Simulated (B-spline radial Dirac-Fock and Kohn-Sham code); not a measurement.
# X-ray scattering factor of Tb⁵¹⁺

System: the Tb⁵¹⁺ ion, configuration [Ne] 3s2 3p2.

The computed values come from a radial finite-basis atomic code: relativistic Hartree-Fock (Dirac-Fock) wave functions, averaged over the configuration. f₀ is the Fourier transform of the spherical electron density, S the Waller-Hartree incoherent function, and s = sin θ/λ.

```tsv
s (Å⁻¹)	f₀	S
0	14.000	0.000
0.09	13.983	0.022
0.11	13.975	0.033
0.14	13.960	0.053
0.17	13.941	0.079
0.21	13.910	0.119
0.26	13.863	0.182
0.31	13.806	0.257
0.39	13.695	0.401
0.48	13.543	0.597
0.59	13.321	0.877
0.72	13.012	1.257
0.89	12.544	1.807
1.09	11.926	2.494
1.34	11.097	3.347
1.65	10.057	4.318
2.03	8.874	5.323
2.5	7.649	6.325
3.08	6.500	7.343
3.78	5.461	8.405
4.65	4.408	9.530
5.73	3.308	10.624
7.04	2.340	11.538
```

f₀ starts at the number of electrons, 14, and has fallen to half at s ≈ 2.83 Å⁻¹. The sum of ⟨r²⟩ over the electrons is 0.2779 bohr².
